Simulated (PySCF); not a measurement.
Field gradients from PBE0/pcSseg-1 densities (PySCF, non-relativistic) at GFN2-xTB geometries, isolated species, one conformer each; χzz is the principal value of largest magnitude, with Q(14N) = 0.02044 b, Q(17O) = −0.0256 b. GFN2-xTB bond lengths can be off by several hundredths of an ångström, more for odd bonds, and the gradients follow them. With a basis this small, the couplings can be 20 % off.

(1) Rank these 14N sites by the size of the quadrupole coupling, smallest first.
A. The amide nitrogen of `O=CNC1=C[SiH2][C@H]2C[C@@H]1C2`
B. The imine nitrogen of `C/N=C/C1=C[C@@]2([SiH3])C=C[C@@H]12`
C. N3 (C=N nitrogen) in `[PH2:1][SiH2:2]/[N:3]=[CH:4]/[c:5]1[cH:6][cH:7][n:8][cH:9][cH:10]1`
D. The silicon-bound nitrogen of `C=C([SiH2]N)C(=O)CC#CC`
E. N4 (nitrogen bridging silicon atoms) in `[CH2:1]=[N:2][SiH2:3][N:4]([SiH3:5])[SiH:6]([NH2:7])[NH2:8]`

(2) These 17O couplings (χzz in MHz, η) are listed in rising order: (10.02, 0.11); (11.89, 0.54); (12.40, 0.59). Assign them to: the aldehyde oxygen of `N#C[C@@]([SiH3])(C=O)C1CCC1`; the amide oxygen of `O=CNC1=C[SiH2][C@H]2C[C@@H]1C2`; the aldehyde oxygen of `N#CC[C@@H]1C[C@H](C=O)C[SiH2]1`.

Answers

(1) E (2.812 MHz), A (3.854 MHz), D (4.458 MHz), C (4.761 MHz), B (5.315 MHz).

(2) 10.02 MHz, η 0.11: the amide oxygen of `O=CNC1=C[SiH2][C@H]2C[C@@H]1C2`; 11.89 MHz, η 0.54: the aldehyde oxygen of `N#C[C@@]([SiH3])(C=O)C1CCC1`; 12.40 MHz, η 0.59: the aldehyde oxygen of `N#CC[C@@H]1C[C@H](C=O)C[SiH2]1`.

All sites together:

```
nucleus                                                                                                 site  Vzz (au)     η  χzz (MHz)
    14N              N3 (C=N nitrogen) in [PH2:1][SiH2:2]/[N:3]=[CH:4]/[c:5]1[cH:6][cH:7][n:8][cH:9][cH:10]1    -0.991  0.65     -4.761
    14N                                            the imine nitrogen of C/N=C/C1=C[C@@]2([SiH3])C=C[C@@H]12    -1.107  0.34     -5.315
    14N  N4 (nitrogen bridging silicon atoms) in [CH2:1]=[N:2][SiH2:3][N:4]([SiH3:5])[SiH:6]([NH2:7])[NH2:8]    -0.585  0.09     -2.812
    14N                                                 the silicon-bound nitrogen of C=C([SiH2]N)C(=O)CC#CC    -0.928  0.35     -4.458
    14N                                                 the amide nitrogen of O=CNC1=C[SiH2][C@H]2C[C@@H]1C2    -0.802  0.08     -3.854
    17O                                                   the aldehyde oxygen of N#C[C@@]([SiH3])(C=O)C1CCC1    -1.977  0.54      11.89
    17O                                                   the amide oxygen of O=CNC1=C[SiH2][C@H]2C[C@@H]1C2    -1.666  0.11      10.02
    17O                                                the aldehyde oxygen of N#CC[C@@H]1C[C@H](C=O)C[SiH2]1    -2.062  0.59      12.40
```

Time and hardware: 7 timed runs behind this (PBE0/pcSseg-1 NMR shielding; inputs of 19 to 21 atoms) needed 50 s to 2.4 min of wall time each (median 1.9 min), on one thread of various Arm Neoverse and Intel Xeon processors. The hosts were shared with other jobs.
